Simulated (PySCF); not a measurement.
**Correlation energy of Ne⁺ (neon, charge +1)**

[He] 2s2 2p4 3s1, high-spin 4P determinant (an excited configuration). All numbers are calculated (PySCF 2.14, the non-relativistic Hamiltonian (point nucleus), in dyall-av3z). Frozen: 1s2; 7 electrons correlated; the 14 highest virtual orbitals of each spin left out.

| level | correlation energy (mhartree) |
| --- | --- |
| CCSD | -178.16 |
| (T) | -2.27 |
| CCSD(T) | -180.43 |

Diagnostics: T1 = 0.0054, D1 = 0.0167, largest double amplitude 0.026.

The outer electron is Rydberg-like, and this basis confines it to a smaller radius and binds it less than a complete one would.

Cost of the coupled-cluster step: 5 s of wall time on 1 thread of Neoverse-V1 (shared host), for 7 correlated electrons.
